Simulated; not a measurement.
All-electron atom: Sg IV in [Rn] 5f12 6d3 7s2 (not the ground configuration). Calculated with a radial shooting solver on a logarithmic mesh with Libxc functionals: Dirac Kohn-Sham, PBE, spin-unpolarised, spherical densities, finite nucleus; open shells fill j = l - 1/2 first; Fermi nuclear charge, rms radius 5.97 fm (estimated from 0.836 A^(1/3) + 0.57 fm).

Unscreened Slater integrals over Kohn-Sham orbitals (cm^-1). Large and small components are both included. Empty in this configuration: 6d5/2.

| integral | value |
|---|---|
| F0(7s1/2,7s1/2) | 81441 |
| F0(7s1/2,6d3/2) | 91419 |
| G2(7s1/2,6d3/2) | 29648 |
| F0(7s1/2,5f7/2) | 102740 |
| G3(7s1/2,5f7/2) | 5473.1 |
| F0(7s1/2,6p3/2) | 96686 |
| G1(7s1/2,6p3/2) | 14311 |
| F0(7s1/2,6d5/2) | 90129 |
| G2(7s1/2,6d5/2) | 32749 |
| F0(6d3/2,6d3/2) | 111780 |
| F2(6d3/2,6d3/2) | 60302 |
| F0(6d3/2,5f7/2) | 137460 |
| F2(6d3/2,5f7/2) | 44710 |
| G3(6d3/2,5f7/2) | 15853 |
| G5(6d3/2,5f7/2) | 12527 |
| F0(6d3/2,6p3/2) | 124360 |
| F2(6d3/2,6p3/2) | 64175 |
| G1(6d3/2,6p3/2) | 76970 |
| G3(6d3/2,6p3/2) | 48444 |
| F0(6d3/2,6d5/2) | 108930 |
| F2(6d3/2,6d5/2) | 58646 |
| G2(6d3/2,6d5/2) | 58413 |
| G4(6d3/2,6d5/2) | 39415 |
| F0(5f7/2,5f7/2) | 235820 |
| F2(5f7/2,5f7/2) | 119610 |
| F4(5f7/2,5f7/2) | 79342 |
| F6(5f7/2,5f7/2) | 58777 |
| F0(5f7/2,6p3/2) | 168660 |
| F2(5f7/2,6p3/2) | 68196 |
| G2(5f7/2,6p3/2) | 34103 |
| G4(5f7/2,6p3/2) | 26917 |
| F0(5f7/2,6d5/2) | 131580 |
| F2(5f7/2,6d5/2) | 40602 |
| F4(5f7/2,6d5/2) | 20578 |
| G1(5f7/2,6d5/2) | 15361 |
| G3(5f7/2,6d5/2) | 13417 |
| G5(5f7/2,6d5/2) | 10705 |
| F0(6p3/2,6p3/2) | 144050 |
| F2(6p3/2,6p3/2) | 79160 |
| F0(6p3/2,6d5/2) | 120180 |
| F2(6p3/2,6d5/2) | 60462 |
| G1(6p3/2,6d5/2) | 69550 |
| G3(6p3/2,6d5/2) | 43880 |
| F0(6d5/2,6d5/2) | 106340 |
| F2(6d5/2,6d5/2) | 57415 |
| F4(6d5/2,6d5/2) | 38719 |

Run time: the run behind this took 0.22 s of wall time on one thread (processor not recorded).
